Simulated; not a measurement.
Reactions of `CSB[TeH]`.

Program: an electronic-structure code. Geometries: PBE0-D4/def2-TZVP. ΔE: electronic, gas phase. CCSD(T)/CBS is the MP2 limit (def2-TZVPP, def2-QZVPP) plus CCSD(T) − MP2 in def2-TZVPP, frozen cores. This one scheme is used for every species. DFT in def2-TZVPP. Elements past krypton have def2 core potentials. For Ge, Te outer-core shells are correlated without core-valence functions, which leaves a few kJ/mol of doubt a bond. Scalar relativity is left out up to krypton. One conformer a species, not always the lowest.

```csv
reaction,CCSD(T)/CBS(def2) (eV)
`CSB[TeH]` + `O=C=CS` → `O=C=C[TeH]` + `CSBS`,?
`CSB[TeH]` + `C=O` → `O=CB[TeH]` + CH₃SH,?
`CSB[TeH]` + `[CH3][GeH3]` → `[GeH3][CH2][TeH]` + `BSC`,0.98
`CSB[TeH]` + HCl → `ClB[TeH]` + CH₃SH,0.08
`CSB[TeH]` + `N[CH2][GeH2][OH]` → `NCB[TeH]` + `C[S][GeH2][OH]`,0.23
`CSB[TeH]` + CH₄ → `CB[TeH]` + CH₃SH,0.91
`CSB[TeH]` + HCl → `CSBCl` + H₂Te,-0.19
`CSB[TeH]` + `O[SiH3]` → `CSBO[SiH3]` + H₂Te,-0.55
`CSB[TeH]` + H₂ → `BSC` + H₂Te,0.44
`CSB[TeH]` + `CCCNC` → `CCBSC` + `CNC[TeH]`,?
```

Q: Fill in the missing values. (Estimate.)

A: the program gave: `CSB[TeH]` + `O=C=CS` → `O=C=C[TeH]` + `CSBS`: -0.46 eV; `CSB[TeH]` + `C=O` → `O=CB[TeH]` + CH₃SH: +0.93 eV; `CSB[TeH]` + `CCCNC` → `CCBSC` + `CNC[TeH]`: +0.65 eV.

Largest T1 diagnostic: 0.017, for `O=CB[TeH]`.

Wall-clock times of runs on species here (2 to 16 atoms): PBE0-D4/def2-TZVPP single point (25 runs), 0.05 to 5.5 s each; PBE0-D4/def2-TZVP vibrational analysis (21 runs), 0.15 s to 3.9 min each. They ran on 2 to 4 threads of various Arm Neoverse and Intel Xeon processors (where recorded). Some hosts were shared, and the program was a development build.
